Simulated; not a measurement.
The structure below was handed to an optimiser as a first guess. SiF2(CH3)2, start shape: trigonal monopyramidal, C at the apex.

```xyz
11

Si    -0.6541     0.0000    -0.8148
C     -0.6541     0.0000     1.1530
H     -1.6816     0.0000     1.5169
H     -0.1404    -0.8898     1.5169
H     -0.1404     0.8898     1.5169
C      1.3138     0.0000    -0.8148
H      1.6776     0.0000     0.2127
H      1.6776    -0.8898    -1.3286
H      1.6776     0.8898    -1.3286
F     -1.5380     1.5310    -0.8148
F     -1.5380    -1.5310    -0.8148
```
Charge 0, spin multiplicity 1.

Problem. Where does a relaxation with PBE0/def2-TZVP, restricted take it?

Solution. After 10 energy evaluations the energy has fallen by 69.4 kcal/mol and the intended bonds are there, in a shape that is tetrahedral. The end point (Cs): first-order saddle, 137i cm⁻¹. The lowest imaginary mode moves mainly H8, H9, H7. The symmetry of the start probably held the run here.
Pushed off the saddle, the structure relaxes by a further 1.10 kcal/mol and now the bonds are those of the previous point, in a shape that is tetrahedral (now against before: another conformation, C–Si–C–H torsions 60/180° against 0/60/120/180°). The end point (C2v): minimum.

Final geometry:
```xyz
11

Si    -0.4821     0.0887    -0.4235
C     -0.7926    -0.1173     1.3839
H     -1.8627    -0.0628     1.5965
H     -0.4250    -1.0845     1.7352
H     -0.2917     0.6661     1.9577
C      1.2848     0.0177    -0.9515
H      1.8682     0.8058    -0.4695
H      1.7315    -0.9447    -0.6906
H      1.3659     0.1479    -2.0331
F     -1.0997     1.4839    -0.8922
F     -1.2966    -1.0342    -1.2129
```

Bonds are judged by distance (1.2 times the sum of covalent radii, 1.32 for bridging hydrogen, 1.5 where pieces are held stiffly; atoms across a flat four-ring of two O, N, S or halogen bridges, and doubly bridged s-block atoms, are not joined).
